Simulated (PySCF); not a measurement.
C₄H₉O (SMILES CCCC[O]), doublet, at a GFN2-xTB geometry; MP2/STO-3G run with PySCF.

Starting point, a job that works:

PySCF was given this input:
```python
from pyscf import gto, scf, mp

mol = gto.Mole()
mol.atom = '''
    C     2.344493   -0.098136   -0.000733
    C     0.889376   -0.487780   -0.217044
    C    -0.045439    0.718397   -0.092046
    C    -1.503545    0.274167   -0.253169
    O    -2.008586   -0.487512    0.684477
    H     2.657768    0.640522   -0.735936
    H     2.484026    0.324898    0.991355
    H     2.986962   -0.970203   -0.096705
    H     0.584432   -1.230517    0.522492
    H     0.774275   -0.934764   -1.207846
    H     0.081863    1.166146    0.894993
    H     0.198527    1.464322   -0.851034
    H    -2.147133    1.186995   -0.351872
    H    -1.661335   -0.187190   -1.263307
'''
mol.basis = 'sto-3g'
mol.charge = 0
mol.spin = 1
mol.verbose = 4
mol.build()

mf = scf.UHF(mol)
mf.kernel()

pt = mp.MP2(mf)
pt.kernel()
print('E(MP2) = %.10f' % pt.e_tot)
mf.analyze()
```

It converges to -228.90440 Eh.

Edit:
```diff
 mol.atom = '''
-    C     2.344493   -0.098136   -0.000733
-    C     0.889376   -0.487780   -0.217044
-    C    -0.045439    0.718397   -0.092046
-    C    -1.503545    0.274167   -0.253169
-    O    -2.008586   -0.487512    0.684477
-    H     2.657768    0.640522   -0.735936
-    H     2.484026    0.324898    0.991355
-    H     2.986962   -0.970203   -0.096705
-    H     0.584432   -1.230517    0.522492
-    H     0.774275   -0.934764   -1.207846
-    H     0.081863    1.166146    0.894993
-    H     0.198527    1.464322   -0.851034
-    H    -2.147133    1.186995   -0.351872
-    H    -1.661335   -0.187190   -1.263307
+C     2.34449256   -0.09813638   -0.00073337
+C     0.88937594   -0.48778015   -0.21704361
+C    -0.04543918    0.71839659   -0.09204646
+C    -1.50354472    0.27416734   -0.25316904
+O    -2.00858632   -0.48751152    0.68447693
+H     2.65776752    0.64052160   -0.73593568
+H     2.48402591    0.32489821    0.99135532
+H     2.98696168   -0.97020344   -0.09670548
+H     0.58443175   -1.23051715    0.52249205
+H     0.58443175   -1.23051715    0.52249205
+H     0.77427526   -0.93476375   -1.20784599
+H     0.08186284    1.16614618    0.89499254
+H     0.19852652    1.46432205   -0.85103369
+H    -2.14713345    1.18699457   -0.35187235
+H    -1.66133505   -0.18719037   -1.26330719
 '''
```

Problem. Predict the outcome of the edited job.

Solution. The line of atom 9 was pasted twice. The program stops before any SCF cycle: `RuntimeError: Electron number 42 and spin 1 are not consistent`.

Edit:
```diff
 mol.spin = 1
+mol.max_memory = 4
 mol.build()
```

Problem. What happens when this is run?

Solution. max_memory was typed in GB, but PySCF reads MB. The program accepts it and gives the same energy as the correct input, -228.90440 Eh, but the job runs much slower: roughly 4 s of CPU time in place of 0.4 s (rough timings on shared cores).

Edit:
```diff
 mol.atom = '''
-    C     2.344493   -0.098136   -0.000733
-    C     0.889376   -0.487780   -0.217044
-    C    -0.045439    0.718397   -0.092046
-    C    -1.503545    0.274167   -0.253169
-    O    -2.008586   -0.487512    0.684477
-    H     2.657768    0.640522   -0.735936
-    H     2.484026    0.324898    0.991355
-    H     2.986962   -0.970203   -0.096705
-    H     0.584432   -1.230517    0.522492
-    H     0.774275   -0.934764   -1.207846
-    H     0.081863    1.166146    0.894993
-    H     0.198527    1.464322   -0.851034
-    H    -2.147133    1.186995   -0.351872
-    H    -1.661335   -0.187190   -1.263307
+C     2.34449256   -0.09813638   -0.00073337
+C     0.88937594   -0.48778015   -0.21704361
+C    -0.04543918    0.71839659   -0.09204646
+C    -1.50354472    0.27416734   -0.25316904
+O    -2.00858632   -0.48751152    0.68447693
+H     2.65776752    0.64052160   -0.73593568
+H     2.48402591    0.32489821    0.99135532
+H     2.98696168   -0.97020344   -0.09670548
+H     0.58443175   -1.23051715    0.52249205
+H     0.83758063   -0.68892277   -0.66290468
+H     0.08186284    1.16614618    0.89499254
+H     0.19852652    1.46432205   -0.85103369
+H    -2.14713345    1.18699457   -0.35187235
+H    -1.66133505   -0.18719037   -1.26330719
 '''
```

Problem. Predict the outcome of the edited job.

Solution. Atom 10 was placed far too close to atom 2. The run ends without an error, but with the wrong result: -227.79870 Eh against -228.90440 Eh for the correct input (693.8 kcal/mol). Signs: nuclear repulsion 184.18 Eh in place of 179.54 Eh; MP2 correlation energy -0.2078 Eh in place of -0.2201 Eh.
